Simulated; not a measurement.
Program: an electronic-structure code. Geometries: PBE0-D4/def2-TZVP. ΔE: electronic, gas phase. CCSD(T)/CBS adds triple-zeta CCSD(T) − MP2 to the extrapolated MP2 energy (def2 sets, frozen cores). DFT in def2-TZVPP. B3LYP here is the variant with VWN-RPA as its local correlation; programs differ in this. For Br, Ge outer-core shells are correlated without core-valence functions, which leaves a few kJ/mol of doubt a bond. Scalar relativity is left out up to krypton. Each species was taken in one conformer, which may not be the lowest.

Consider the cleavage of the Si–Ge bond: `ClC[SiH2][GeH3]` + HBr → `ClC[SiH2]Br` + GeH₄.

| level | ΔE (kJ/mol) | difference from CCSD(T)/CBS |
| --- | --- | --- |
| PBE-D4 | -66.4 | 10.9 |
| r2SCAN-D4 | -76.0 | 1.3 |
| PBE0-D4 | -71.5 | 5.8 |
| B3LYP-D4 | -74.7 | 2.6 |
| ωB97X-V | -77.8 | -0.5 |
| ωB97M-V | -79.8 | -2.5 |
| B2PLYP | -79.3 | -2.0 |
| PBE | -68.1 | 9.2 |
| r2SCAN | -76.7 | 0.6 |
| PBE0 | -73.1 | 4.2 |
| B3LYP | -77.1 | 0.2 |
| HF/def2-TZVPP | -94.0 | -16.7 |
| MP2/def2-TZVPP | -81.2 | -3.9 |
| SCS-MP2/def2-TZVPP | -81.9 | -4.6 |
| CCSD/def2-TZVPP | -75.1 | 2.2 |
| CCSD(T)/def2-TZVPP | -73.3 | 4.0 |
| HF/def2-QZVPP | -95.1 | -17.8 |
| MP2/def2-QZVPP | -83.8 | -6.5 |
| SCS-MP2/def2-QZVPP | -84.6 | -7.3 |
| HF/CBS(def2) | -95.2 | -17.9 |
| MP2/CBS(def2) | -85.2 | -7.9 |
| CCSD/CBS(def2) | -79.1 | -1.8 |
| CCSD(T)/CBS | -77.3 | 0 |

Largest T1 diagnostic among the species: 0.012.

From PBE to PBE0 (25 % exact exchange), in def2-TZVPP and without D4, ΔE moves by −5.0 kJ/mol. In def2-TZVPP, CCSD(T) changes the Hartree–Fock value by +20.7 kJ/mol (the triples alone add +1.8 kJ/mol) and MP2 changes it by +12.9 kJ/mol.

CCSD(T)/CBS has its own doubt, a few kJ/mol and more with outer-core shells, so smaller differences from it don't rank the levels.

Wall times of runs on species here (2 to 11 atoms): PBE-D4/def2-TZVPP single point (4 runs), 0.55 to 2.9 s each on 2 to 4 threads; r2SCAN-D4/def2-TZVPP single point (4 runs), 1.1 to 6.5 s each on 2 to 4 threads; PBE0-D4/def2-TZVP vibrational analysis (2 runs), 3.5 to 17 s each on 2 threads; CCSD(T)/def2-TZVPP single point (4 runs), 0.89 s to 3.8 min each on 2 to 4 threads. They ran on AMD EPYC 7R13 or Arm Neoverse V1 (where recorded). Some hosts were shared, and the program was a development build.
